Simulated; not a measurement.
```xyz
10

Si   -1.7485    1.2190    0.8072
C    -0.3752    0.1927    0.1948
C     0.5382   -0.4848   -0.2148
C     1.6178   -1.3013   -0.6941
Br    2.8473   -0.2894   -1.8312
H    -1.2058    2.3453    1.6055
H    -2.5205    1.7487   -0.3432
H    -2.6340    0.3875    1.6593
H     2.2225   -1.6911    0.1233
H     1.2583   -2.1266   -1.3067
```

Total charge 0; spin multiplicity 1.

(1) List the ωB97M-V/def2-TZVPP orbital energies in eV (the Gaussian-basis code of the program). (An estimate is asked.)

## Answers

(1) The program gave: Occupied: -13156.89, -1807.31, -1709.21, -1537.43, -1537.34, -1537.33, -283.86, -282.13, -281.41, -242.05, -181.83, -181.50, -181.49, -148.39, -102.51, -102.49, -102.49, -75.18, -75.09, -75.08, -74.82, -74.82, -26.28, -24.06, -22.14, -18.76, -16.73, -16.00, -14.14, -13.75, -12.57, -12.53, -10.77, -10.70, -10.23, -10.17. Lowest empty: 0.82, 1.84, 2.19, 2.51, 3.26, 3.35, 3.74, 4.28.

Wall time of a run on this molecule (10 atoms): wB97M-V/def2-TZVPP single point, 15 s. It ran on 4 threads of Arm Neoverse V1. The host was shared, so the time is rough. The program was a development build.
